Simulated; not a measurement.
The samarium ion Sm4+, 58 electrons, occupied as [Xe] 4f4 (the NIST ground configuration).

All-electron calculation, scalar-relativistic Kohn-Sham, LDA (Slater exchange, Perdew-Wang correlation), spin-polarised, spherical densities, finite nucleus; open shells are filled with parallel spins first (spin-orbit coupling, left out, can overturn this in heavy ions); Fermi nuclear charge, rms radius 5.0819 fm. Program: a radial shooting solver on a logarithmic mesh with Libxc functionals.

Energy parts (hartree):
| part | energy |
|---|---|
| total | -10416.3479 |
| kinetic | 11130.8039 |
| electron-nucleus | -25254.3685 |
| Hartree | 3933.5017 |
| exchange-correlation | -226.2851 |

Orbitals (lengths in bohr, moments of r in powers of bohr):
| orbital | occ. | eigenvalue (hartree) | <r^4> | <1/r> |
|---|---|---|---|---|
| 1s up | 1 | -1715.402 | 1.321e-06 | 68.75 |
| 1s down | 1 | -1715.402 | 1.321e-06 | 68.75 |
| 2s up | 1 | -281.9865 | 0.0002127 | 15.92 |
| 2s down | 1 | -281.9845 | 0.0002126 | 15.92 |
| 2p up | 3 | -251.8880 | 0.0001575 | 14.94 |
| 2p down | 3 | -251.8865 | 0.0001575 | 14.94 |
| 3s up | 1 | -63.36093 | 0.008377 | 5.818 |
| 3s down | 1 | -63.30347 | 0.008358 | 5.822 |
| 3p up | 3 | -53.94853 | 0.008753 | 5.487 |
| 3p down | 3 | -53.89161 | 0.008728 | 5.491 |
| 3d up | 5 | -41.15689 | 0.007063 | 5.209 |
| 3d down | 5 | -41.11225 | 0.007033 | 5.213 |
| 4s up | 1 | -14.17778 | 0.2057 | 2.458 |
| 4s down | 1 | -14.04599 | 0.2059 | 2.457 |
| 4p up | 3 | -11.06818 | 0.2676 | 2.265 |
| 4p down | 3 | -10.93772 | 0.2683 | 2.264 |
| 4d up | 5 | -6.69767 | 0.4186 | 1.997 |
| 4d down | 5 | -6.57005 | 0.4227 | 1.995 |
| 4f up | 4 | -1.96732 | 1.740 | 1.511 |
| 4f down | 0 | -1.85199 | 1.953 | 1.493 |
| 5s up | 1 | -3.23780 | 5.760 | 0.9971 |
| 5s down | 1 | -3.17382 | 5.977 | 0.9862 |
| 5p up | 3 | -2.41502 | 9.759 | 0.8674 |
| 5p down | 3 | -2.36593 | 10.21 | 0.8556 |
| 5d up | 0 | -1.37164 | 30.18 | 0.6492 |
| 5d down | 0 | -1.34604 | 32.00 | 0.6374 |
| 5f up | 0 | -0.60602 | 300.4 | 0.3645 |
| 5f down | 0 | -0.59989 | 316.5 | 0.3615 |
| 6s up | 0 | -1.14966 | 117.6 | 0.4513 |
| 6s down | 0 | -1.13836 | 121.4 | 0.4482 |
| 6p up | 0 | -0.91621 | 207.4 | 0.3934 |
| 6p down | 0 | -0.90731 | 214.4 | 0.3905 |

The highest occupied level is 4f up at -53.533 eV. Spin moment in Bohr magnetons: 4. Summed over all electrons, <r^2> = 32.89 bohr^2, which gives a Langevin (diamagnetic) susceptibility term of -26 x 10^-6 cm^3/mol. The density falls to 0.001 e/bohr^3 at r = 3.15 bohr. For comparison, the ionisation energy in NIST's Atomic Spectra Database is 62.7 eV (semi-empirical). In exact Kohn-Sham theory the highest level is minus the ionisation energy, but local and semilocal functionals leave it too shallow, through self-interaction and a potential that decays too fast; potentials with the right tail come closer.

Run on one thread of a shared host, so times are rough (Arm Neoverse V2): 0.24 s of CPU time, 0.24 s wall, 14 iterations on 2228 mesh points.
